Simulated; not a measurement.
`C=N[SiH](C)Cl` + `N[CH2][GeH3]` → `C[SiH](Cl)CN` + `C=[N][GeH3]`  (redistribution)

Program: an electronic-structure code. Geometries: PBE0-D4/def2-TZVP. ΔE: electronic, gas phase. CCSD(T)/CBS adds triple-zeta CCSD(T) − MP2 to the extrapolated MP2 energy (def2 sets, frozen cores). DFT in def2-TZVPP. B3LYP here is the variant with VWN-RPA as its local correlation; programs differ in this. For Ge outer-core shells are correlated without core-valence functions, which leaves a few kJ/mol of doubt a bond. Scalar relativity is left out up to krypton. Each species was taken in one conformer, which may not be the lowest.

```tsv
level	ΔE (kJ/mol)	difference from CCSD(T)/CBS
PBE-D4	36.2	-3.2
r2SCAN-D4	38.9	-0.5
PBE0-D4	37.5	-1.9
B3LYP-D4	38.8	-0.6
ωB97X-V	36.4	-3.0
ωB97M-V	37.9	-1.5
B2PLYP	38.8	-0.6
r2SCAN	39.0	-0.4
B3LYP	39.4	0.0
MP2/def2-TZVPP	38.5	-0.9
CCSD/def2-TZVPP	37.9	-1.5
CCSD(T)/def2-TZVPP	37.2	-2.2
MP2/def2-QZVPP	39.8	0.4
SCS-MP2/def2-QZVPP	38.5	-0.9
HF/CBS(def2)	39.7	0.3
CCSD/CBS(def2)	40.2	0.8
CCSD(T)/CBS	39.4	0
```

Largest T1 diagnostic among the species: 0.013.

CCSD(T)/CBS has its own doubt, a few kJ/mol and more with outer-core shells, so smaller differences from it don't rank the levels.

Wall times of runs on species here (8 to 13 atoms): PBE-D4/def2-TZVPP single point (4 runs), 2.2 to 2.7 s each on 2 to 4 threads; PBE0-D4/def2-TZVP vibrational analysis (2 runs), 1.8 to 2 min each on 2 threads. They ran on various Arm Neoverse and Intel Xeon processors. The hosts were shared, and the program was a development build.
